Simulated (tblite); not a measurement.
Species: C5H8AlN.
Numbering: `[CH:1]#[N+:2][AlH2-:3][C:4]#[C:5][CH2:6][CH3:7]` (hydrogens: H8 on C1; H9, H10 on Al3; H11, H12 on C6; H13, H14, H15 on C7)
Bond orders are those of one Lewis drawing.

Computed with GFN2-xTB (tblite), gas phase: L-BFGS steps from a force-field or distance-geometry start until the largest atomic force falls under 0.01 eV/Å.

Step 75: E = -507.9797 eV
```
atom  x, y, z in Å  |  force x, y, z in eV/Å
C1      3.9518    0.8059    0.6243    0.003  -0.001   0.004
N2      3.2731   -0.1022    0.7429   -0.005  -0.001   0.022
Al3     2.0874   -1.6249    0.1898   -0.009  -0.002   0.015
C4      0.3968   -0.6437    0.1676    0.031   0.022   0.001
C5     -0.6854   -0.0878    0.1421   -0.006  -0.027   0.003
C6     -1.9916    0.5482    0.0948    0.013   0.003  -0.005
C7     -2.9871   -0.2889   -0.7102   -0.002  -0.002   0.008
H8      4.5933    1.6432    0.5291   -0.011   0.005  -0.010
H9      2.9202   -1.8054   -1.1306   -0.013  -0.006  -0.016
H10     2.3851   -2.6748    1.3013   -0.008   0.007  -0.010
H11    -2.3624    0.6842    1.1164    0.012  -0.001  -0.002
H12    -1.8903    1.5371   -0.3642    0.006   0.023   0.011
H13    -3.1032   -1.2734   -0.2626    0.008  -0.015  -0.004
H14    -3.9594    0.1995   -0.7316    0.000   0.005  -0.017
H15    -2.6327   -0.4146   -1.7313   -0.020  -0.010   0.001
```

Step 76: E = -507.9799 eV
```
atom  x, y, z in Å  |  force x, y, z in eV/Å
C1      3.9487    0.8053    0.6238   -0.013  -0.023   0.008
N2      3.2739   -0.1048    0.7524    0.013   0.026   0.013
Al3     2.0873   -1.6258    0.1914   -0.003   0.013  -0.008
C4      0.3969   -0.6433    0.1675    0.039   0.017   0.003
C5     -0.6853   -0.0872    0.1423    0.004  -0.031   0.006
C6     -1.9912    0.5488    0.0950    0.012   0.001  -0.008
C7     -2.9861   -0.2886   -0.7099   -0.001  -0.004   0.004
H8      4.5870    1.6442    0.5196   -0.016  -0.002  -0.008
H9      2.9251   -1.8008   -1.1289   -0.024  -0.005  -0.002
H10     2.3820   -2.6804    1.2973   -0.008  -0.002   0.000
H11    -2.3624    0.6857    1.1159    0.011  -0.002   0.010
H12    -1.8897    1.5370   -0.3645    0.008   0.038   0.004
H13    -3.1011   -1.2730   -0.2618    0.005  -0.016  -0.008
H14    -3.9589    0.1992   -0.7314    0.003   0.003  -0.020
H15    -2.6306   -0.4139   -1.7308   -0.028  -0.013   0.004
```

Step 77: E = -507.9801 eV
```
atom  x, y, z in Å  |  force x, y, z in eV/Å
C1      3.9481    0.8035    0.6243    0.014   0.016   0.000
N2      3.2773   -0.1082    0.7571   -0.029  -0.029   0.018
Al3     2.0859   -1.6253    0.1921    0.000   0.028  -0.032
C4      0.3987   -0.6364    0.1680    0.046   0.008   0.007
C5     -0.6851   -0.0837    0.1435    0.006  -0.023   0.007
C6     -1.9917    0.5504    0.0954    0.008  -0.001  -0.011
C7     -2.9839   -0.2899   -0.7096   -0.003  -0.007   0.001
H8      4.5826    1.6442    0.5158   -0.005   0.012  -0.008
H9      2.9225   -1.8022   -1.1300   -0.028  -0.001   0.006
H10     2.3777   -2.6819    1.2939   -0.007  -0.015   0.016
H11    -2.3641    0.6875    1.1156    0.009  -0.004   0.020
H12    -1.8924    1.5384   -0.3645    0.011   0.044   0.000
H13    -3.0944   -1.2752   -0.2618    0.000  -0.010  -0.012
H14    -3.9586    0.1944   -0.7312    0.010  -0.003  -0.018
H15    -2.6272   -0.4131   -1.7305   -0.032  -0.015   0.006
```

Step 78: E = -507.9806 eV
```
atom  x, y, z in Å  |  force x, y, z in eV/Å
C1      3.9444    0.8011    0.6240    0.013   0.021  -0.001
N2      3.2804   -0.1136    0.7699   -0.035  -0.039   0.014
Al3     2.0850   -1.6246    0.1943    0.009   0.033  -0.059
C4      0.4027   -0.6280    0.1693    0.039   0.005   0.013
C5     -0.6839   -0.0806    0.1457    0.012  -0.007   0.002
C6     -1.9910    0.5524    0.0958    0.001  -0.004  -0.012
C7     -2.9804   -0.2912   -0.7091   -0.003  -0.008  -0.004
H8      4.5720    1.6451    0.5029    0.000   0.016  -0.007
H9      2.9230   -1.7979   -1.1295   -0.035   0.001   0.021
H10     2.3682   -2.6902    1.2876   -0.005  -0.025   0.028
H11    -2.3650    0.6899    1.1153    0.011  -0.004   0.023
H12    -1.8939    1.5403   -0.3652    0.017   0.037   0.002
H13    -3.0856   -1.2775   -0.2616   -0.008  -0.001  -0.016
H14    -3.9570    0.1897   -0.7312    0.013  -0.011  -0.011
H15    -2.6235   -0.4123   -1.7302   -0.030  -0.017   0.006
```

**Question.** Estimate the geometry and energy of step 79. (The exact step hangs on the optimiser's Hessian estimate; all steps are aligned on step 78, rigid shifts and turns removed.)

**Answer.** E = -507.9813 eV, largest force 0.074 eV/Å
```
atom  x, y, z in Å  |  force x, y, z in eV/Å
C1      3.9387    0.7967    0.6234    0.011   0.027  -0.001
N2      3.2854   -0.1224    0.7885   -0.036  -0.046   0.009
Al3     2.0837   -1.6221    0.1968    0.017   0.020  -0.069
C4      0.4119   -0.6099    0.1728    0.008   0.008   0.021
C5     -0.6808   -0.0744    0.1499    0.023   0.021  -0.007
C6     -1.9897    0.5553    0.0966   -0.004  -0.003  -0.010
C7     -2.9741   -0.2943   -0.7085    0.000  -0.007  -0.007
H8      4.5553    1.6456    0.4842    0.007   0.021  -0.004
H9      2.9192   -1.7921   -1.1298   -0.033   0.001   0.031
H10     2.3507   -2.7030    1.2787   -0.003  -0.023   0.028
H11    -2.3662    0.6931    1.1156    0.015  -0.006   0.009
H12    -1.8968    1.5433   -0.3667    0.025   0.015   0.014
H13    -3.0700   -1.2824   -0.2622   -0.021   0.010  -0.018
H14    -3.9537    0.1805   -0.7309    0.011  -0.020   0.001
H15    -2.6181   -0.4114   -1.7304   -0.020  -0.019   0.005
```

The energy changes by -0.0007 eV. The first-order estimate −F·Δx gives -0.0010 eV and the mean of the old and new forces, exact on a quadratic surface, -0.0007 eV. The step makes an angle of 82° with the force vector and moves no atom by more than 0.025 Å.

The cost below is that of the whole relaxation. Time: 1.1 s of wall time. Hardware: one thread of an Arm Neoverse N1, no GPU, shared host with 64 logical CPUs at a one-minute load of 60.
